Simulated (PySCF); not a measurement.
An unknown shows these calculated signals:

1H NMR (400 MHz, computed): δ 7.49 (m, 2H), 7.43 (m, 2H), 7.32 (m, 1H), 1.27 (s, 9H).

13C{1H} NMR (computed): δ 156.2 (C), 133.5 (CH), 131.2 (CH), 131.0 (CH), 35.0 (C), 33.0 (CH3).

PySCF 2.14 calculation with σ from GIAO-PBE0/pcSseg-1 and PBE0-D3(BJ)/def2-SVP geometry; fast rotation and ring inversion assumed for equivalent nuclei, no relativistic terms, no solvent model, single conformer.

Scale: TMS for 1H (σ = 31.27 ppm) and 13C (σ = 184.41 ppm) (reference shieldings calculated alike).

**Question.** Which of these does the molecule contain: a Si–CH3 group, a benzene ring, an amide, a tert-butyl group, a CH3CH2 unit?

**Answer.** 
- A Si–CH3 group: no.
- A benzene ring: yes.
- An amide: no.
- A tert-butyl group: yes (δC 33.0, 35.0; δH 1.27 (s)).
- A CH3CH2 unit: no.

The data belong to SMILES CC(C)(C)c1ccccc1, C₁₀H₁₄; they needn't prove each group on their own.

Carbon signals by region: 4 in the sp2 and nitrile region (100–160 ppm), 2 below 50 ppm.

Shifts are as computed. Against solution values, carbons near 30 ppm lie about +2 ppm off and those near 130 ppm about +5 ppm. Of 1211 compounds with measured shifts, 218 miss one by over three times the rms of a fit or turn the order of signals round; such compounds aren't used in these exercises. Multiplicities follow the n + 1 count of equivalent neighbours, as no J values were calculated; m marks all less simple cases, F and P coupling included.

The PBE0/pcSseg-1 NMR shielding run behind this (24 atoms in its input) needed 52 s (wall time) on one thread (processor not recorded).
